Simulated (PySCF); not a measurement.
Calibrating a computed adiabatic ionisation energy

Computed at ωB97X-D3(BJ)/ma-def2-SVP // PBE0-D3(BJ)/def2-SVP with PySCF (density fitting, grid level 2). ωB97X-D3(BJ) is ωB97X-V with D3(BJ) in place of VV10. Zero-point energies come from unscaled PBE0-D3(BJ)/def2-SVP harmonic frequencies.

```tsv
molecule	computed / eV	measured / eV
4-fluoroanisole, `COc1ccc(F)cc1` (C7H7FO)	8.21	8.26
3-fluoroanisole, `COc1cccc(F)c1` (C7H7FO)	8.41	8.41
1,4-diethynylbenzene, `C#Cc1ccc(C#C)cc1` (C10H6)	8.49	8.58
`CCC#CC(C)(C)C` (C8H14)	9.01	9.18
pentafluorophenol, `Oc1c(F)c(F)c(F)c(F)c1F` (C6HF5O)	9.36	9.20
dichlorophenylborane, `ClB(Cl)c1ccccc1` (C6H5BCl2)	9.49	9.30
benzotrifluoride, `FC(F)(F)c1ccccc1` (C7H5F3)	9.68	9.69
`CP(C(F)(F)F)C(F)(F)F` (C3H3F6P)	10.04	?
`O=C1C(F)=C(F)C(=O)C(F)=C1F` (C6F4O2)	10.85	10.70
```

**Question.** Fit a straight line to the complete rows and predict the measured value of `CP(C(F)(F)F)C(F)(F)F` (C3H3F6P).

**Answer.** measured = 0.809 + 0.9095·computed (8 points, rms 0.10 eV, correlation 0.991). At 10.04 this gives 9.94 eV; the measured value is 10.20 eV, so the fit is off by 0.26.

Measured values: NIST Chemistry WebBook, evaluated or the median of agreeing entries.

(`CP(C(F)(F)F)C(F)(F)F` (C3H3F6P)) Hardware: 1 thread of Intel Xeon Platinum 8259CL @ 2.50GHz, shared with other jobs. Command: `OMP_NUM_THREADS=1 python redox_run.py task.json out`. Structures, frequencies and single points: 50 min.
